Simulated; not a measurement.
The numbers below are computed, except where a source is named.
Fm3+, 97 electrons, occupied as [Rn] 5f9 6d2 (not the ground configuration).

Code: a radial shooting solver on a logarithmic mesh with Libxc functionals. Model: Dirac Kohn-Sham, PBE, spin-unpolarised, spherical densities, point nucleus; open shells fill j = l - 1/2 first.

Energy parts (eV):
part                       energy
total                  -950240.40
kinetic                1232619.11
electron-nucleus      -2513567.61
Hartree                 345944.09
exchange-correlation    -15236.00

Orbitals (lengths in bohr, moments of r in powers of bohr; r(max) is where P^2 peaks):
| orbital | occ. | eigenvalue (eV) | <r^4> | r(max) | small-component weight |
|---|---|---|---|---|---|
| 1s1/2 | 2 | -142608.7 | 1.230e-07 | 0.006885 | 1.56e-01 |
| 2s1/2 | 2 | -27547.50 | 0.00001595 | 0.04243 | 3.74e-02 |
| 2p1/2 | 2 | -26615.35 | 8.894e-06 | 0.02950 | 3.75e-02 |
| 2p3/2 | 4 | -20759.19 | 0.00001968 | 0.03955 | 3.05e-02 |
| 3s1/2 | 2 | -7163.232 | 0.0005674 | 0.1205 | 1.30e-02 |
| 3p1/2 | 2 | -6743.064 | 0.0004745 | 0.1110 | 1.29e-02 |
| 3p3/2 | 4 | -5364.153 | 0.0008439 | 0.1307 | 1.08e-02 |
| 3d3/2 | 4 | -4728.621 | 0.0005223 | 0.09985 | 1.07e-02 |
| 3d5/2 | 6 | -4464.289 | 0.0006116 | 0.1049 | 1.03e-02 |
| 4s1/2 | 2 | -1940.595 | 0.01106 | 0.2672 | 4.86e-03 |
| 4p1/2 | 2 | -1747.448 | 0.01104 | 0.2626 | 4.75e-03 |
| 4p3/2 | 4 | -1373.033 | 0.01838 | 0.2998 | 3.95e-03 |
| 4d3/2 | 4 | -1075.355 | 0.01836 | 0.2864 | 3.74e-03 |
| 4d5/2 | 6 | -1009.034 | 0.02099 | 0.2967 | 3.55e-03 |
| 4f5/2 | 6 | -616.8892 | 0.01952 | 0.2476 | 3.21e-03 |
| 4f7/2 | 8 | -598.4648 | 0.02079 | 0.2520 | 3.14e-03 |
| 5s1/2 | 2 | -477.8062 | 0.1794 | 0.5435 | 1.69e-03 |
| 5p1/2 | 2 | -398.4053 | 0.2073 | 0.5549 | 1.59e-03 |
| 5p3/2 | 4 | -301.1005 | 0.3473 | 0.6287 | 1.29e-03 |
| 5d3/2 | 4 | -186.3736 | 0.5250 | 0.6645 | 1.07e-03 |
| 5d5/2 | 6 | -171.8665 | 0.6084 | 0.6873 | 1.01e-03 |
| 5f5/2 | 6 | -44.9246 | 2.635 | 0.8021 | 5.88e-04 |
| 5f7/2 | 3 | -42.6511 | 2.944 | 0.8176 | 5.63e-04 |
| 6s1/2 | 2 | -96.5468 | 3.880 | 1.125 | 4.38e-04 |
| 6p1/2 | 2 | -71.8116 | 5.842 | 1.210 | 3.61e-04 |
| 6p3/2 | 4 | -54.7041 | 11.06 | 1.405 | 2.63e-04 |
| 6d3/2 | 2 | -27.3479 | 40.67 | 1.789 | 1.39e-04 |
| 6d5/2 | 0 | -25.9555 | 48.32 | 1.871 | 1.26e-04 |
| 7s1/2 | 0 | -26.4049 | 110.7 | 2.593 | 8.57e-05 |
| 7p1/2 | 0 | -20.6304 | 194.3 | 2.979 | 6.56e-05 |
| 7p3/2 | 0 | -17.8823 | 313.7 | 3.426 | 5.37e-05 |

The highest occupied level is 6d3/2 at -27.348 eV. Summed over all electrons, <r^2> = 52.82 bohr^2, which gives a Langevin (diamagnetic) susceptibility term of -41.8 x 10^-6 cm^3/mol. The density falls to 0.001 e/bohr^3 at r = 3.67 bohr.

Cost: the calculation behind this took 0.32 s on one thread (processor not recorded).
